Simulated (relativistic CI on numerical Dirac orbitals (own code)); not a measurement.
**Ac60+: computed level list**

These numbers are calculated, not measured: Dirac-Coulomb-Breit CI, KLI orbitals optimised for each configuration, model QED, unscaled Slater integrals (own radial code, finite nucleus).

Configurations in the expansion (outside the closed core [Ar]): 3d¹⁰4s, 3d¹⁰4p, 3d¹⁰4d, 3d¹⁰4f, 3d¹⁰5s, 3d¹⁰5p, 3d¹⁰5d, 3d¹⁰5f, 3d¹⁰5g, 3d¹⁰6s, 3d⁹4s², 3d¹⁰6p, 3d¹⁰6d, 3d¹⁰6f, 3d⁹4s4p, 3d¹⁰7s, 3d⁹4s4d, 3d¹⁰8s, 3d⁹4s4f, 3d⁹4s5s, 3d⁹4s5p, 3d⁹4s5d, 3d⁹4s5f. Double excitations out of closed p, d and f shells are left out; levels of such configurations are missing from the list, as are those of other unlisted configurations, and high levels can miss mixing partners.

The lowest level is 3d¹⁰4s ²S1/2, with 100 % of that term; Hund's rules for 3d¹⁰4s give ²S with J = 1/2, in agreement.

```tsv
No.	Configuration	Term	J	E (eV)	%	Next component (%)	Lifetime (s)
1	3d¹⁰4s	²S	1/2	0.00	100		
2	3d¹⁰4p	²P°	1/2	137.53	100		1.27e-11
3	3d¹⁰4p	²P°	3/2	407.67	100		4.59e-13
4	3d¹⁰4d	²D	3/2	609.40	100		3.05e-13
5	3d¹⁰4d	²D	5/2	665.42	100		1.47e-12
6	3d¹⁰4f	²F°	5/2	877.38	100		1.79e-12
7	3d¹⁰4f	²F°	7/2	893.74	100		2.79e-12
8	3d¹⁰5s	²S	1/2	1658.60	100		3.41e-14
9	3d¹⁰5p	²P°	1/2	1726.14	100		3.75e-14
10	3d¹⁰5p	²P°	3/2	1854.56	100		7.58e-14
11	3d¹⁰5d	²D	3/2	1951.75	100		6.16e-14
12	3d¹⁰5d	²D	5/2	1979.20	100		4.86e-14
13	3d¹⁰5f	²F°	5/2	2074.05	100		2.74e-14
14	3d¹⁰5f	²F°	7/2	2083.24	100		2.72e-14
15	3d¹⁰5g	²G	7/2	2134.71	100		1.51e-14
16	3d¹⁰5g	²G	9/2	2138.72	100		1.53e-14
17	3d⁹4s²	²D	5/2	2476.59	100		4.69e-11
18	3d¹⁰6s	²S	1/2	2492.33	100		3.85e-14
19	3d¹⁰6p	²P°	1/2	2530.10	100		4.09e-14
20	3d⁹4s4p	⁴P°	5/2	2594.60	29	29 ⁴D°	1.44e-10
21	3d¹⁰6p	²P°	3/2	2601.22	100		7.62e-14
22	3d⁹4s4p	²F°	7/2	2605.31	40	37 ⁴F°	2.72e-11
23	3d⁹4s4p	²F°	5/2	2606.03	38	25 ²D°	1.94e-11
24	3d⁹4s4p	²P°	3/2	2607.19	37	31 ²D°	1.27e-11
25	3d⁹4s²	²D	3/2	2637.44	100		3.92e-11
26	3d¹⁰6d	²D	3/2	2655.37	100		6.06e-14
27	3d¹⁰6d	²D	5/2	2670.89	100		4.98e-14
28	3d¹⁰6f	²F°	5/2	2722.51	100		3.16e-14
29	3d¹⁰6f	²F°	7/2	2727.98	100		3.17e-14
30	3d⁹4s4p	⁴F°	3/2	2755.86	64	16 ²D°	2.84e-13
31	3d⁹4s4p	²F°	5/2	2766.42	39	36 ⁴F°	1.79e-11
32	3d⁹4s4p	²P°	3/2	2768.84	29	25 ²D°	5.51e-14
33	3d⁹4s4p	⁴D°	1/2	2769.99	54	39 ²P°	4.81e-14
34	3d⁹4s4p	⁴F°	9/2	2864.58	100		1.04e-08
35	3d⁹4s4p	²D°	5/2	2870.00	42	31 ⁴P°	1.87e-11
36	3d⁹4s4p	²D°	3/2	2870.31	36	34 ²P°	8.23e-14
37	3d⁹4s4p	⁴D°	7/2	2871.01	58	31 ²F°	5.24e-11
38	3d⁹4s4p	²P°	1/2	2871.68	81	11 ⁴P°	3.51e-14
39	3d⁹4s4p	²F°	7/2	2891.47	75	13 ⁴F°	2.98e-13
40	3d⁹4s4p	²P°	3/2	2892.59	69	19 ²D°	5.02e-14
41	3d⁹4s4p	²D°	5/2	2895.72	68	19 ²F°	2.93e-13
42	3d¹⁰7s	²S	1/2	2970.80	100		5.60e-14
43	3d⁹4s4p	⁴P°	1/2	3024.19	82	13 ⁴D°	9.85e-13
44	3d⁹4s4p	⁴D°	3/2	3028.78	42	38 ⁴P°	3.81e-13
45	3d⁹4s4p	²F°	7/2	3028.99	54	39 ⁴F°	5.20e-11
```

Energies count from the lowest computed level; ° marks odd parity; lifetimes are radiative, by E1, M1, E2, M2, E3 decay to levels of this space only.

The mean weight of the leading LS term, summed over parents, in these 45 levels is 81 %, and that of the leading jj configuration (from the same eigenvectors) 100 %, so jj coupling describes them better and the LS labels are nominal.

At this charge energies of transitions that change n are usually good to better than 1 %, and those within a shell (Δn = 0) to a few per cent.

LS names give the leading component of a level, which can be under half, so a name can repeat, a term be missing and a line seem to break the LS rules.

Timing: the calculation behind this took 1.2 s of wall time on one thread of Intel Xeon Platinum 8559C (Emerald Rapids). The host was shared, so the time is rough.
